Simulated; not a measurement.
Reactions of `C[CH](O)[SnH3]`.

Gas-phase electronic energies from the program, PBE0-D4/def2-TZVP geometries. CBS: MP2 limit from def2 TZ/QZ plus the TZ coupled-cluster correction, frozen cores. This one scheme is used for every species. Elements past krypton have def2 core potentials. For Sn outer-core shells are correlated without core-valence functions, which leaves a few kJ/mol of doubt a bond. One conformer a species, not always the lowest.

Q: Order these by ΔE at CCSD(T)/CBS, lowest first. (An estimate is asked.)
A. `C[CH](O)[SnH3]` + `OBO` → `OB[O][SnH3]` + ethanol
B. `C[CH](O)[SnH3]` + `[AlH2][SH]` → `[AlH2][S][SnH3]` + ethanol
C. `C[CH](O)[SnH3]` + `CC=N` → `N=C[CH2][SnH3]` + ethanol
D. `C[CH](O)[SnH3]` + H₂S → `CC(O)S` + `[SnH4]`
E. `C[CH](O)[SnH3]` + `[OH][Sn]([OH])([Cl])[Cl]` → `C[O][Sn]([OH])([Cl])[Cl]` + `O[CH2][SnH3]`
F. `C[CH](O)[SnH3]` + `N=CS` → `N=C[S][SnH3]` + ethanol

A: B (-1.08 eV), F (-0.96 eV), A (-0.68 eV), C (-0.25 eV), D (+0.14 eV), E (+0.71 eV).

Largest T1 diagnostic: 0.015, for `N=C[S][SnH3]`.

Wall times of runs on species here: PBE0-D4/def2-TZVP vibrational analysis (9 runs), 2.9 s to 2.3 min each. They ran on 2 to 4 threads of various AMD EPYC, Arm Neoverse and Intel Xeon processors (where recorded). Some shared hosts; development build.
